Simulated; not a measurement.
System: C4H5N, charge 0, singlet. C4H5N (SMILES N#CC1CC1).
B3LYP-D3(BJ)/def2-TZVP minimum from the program:
```xyz
10

N      2.2268    -0.3134    -0.1164
C      1.1278    -0.1654     0.1937
C     -0.2436     0.0196     0.5676
C     -1.3351    -0.5560    -0.3127
C     -1.1252     0.9212    -0.2737
H     -0.4149     0.0158     1.6357
H     -1.0197    -1.0929    -1.1956
H     -2.1933    -0.9734     0.1946
H     -0.6663     1.3939    -1.1299
H     -1.8370     1.5341     0.2608
```
Charge 0, spin multiplicity 1.

Total energies in cc-pVDZ, 26 correlated electrons, 5 frozen orbitals. Open shells are spin-unrestricted; no spin-orbit coupling. Cores are frozen in correlated methods. No relativity.

```csv
method,program,energy (Eh),minus CCSDT(Q) (mEh)
HF,unnamed code,-208.80957,752.32
MP2,unnamed code,-209.49630,65.59
CCSD,unnamed code,-209.53166,30.23
CCSD(T),unnamed code,-209.55895,2.94
CCSDT(Q),unnamed code,-209.56189,0.00
```
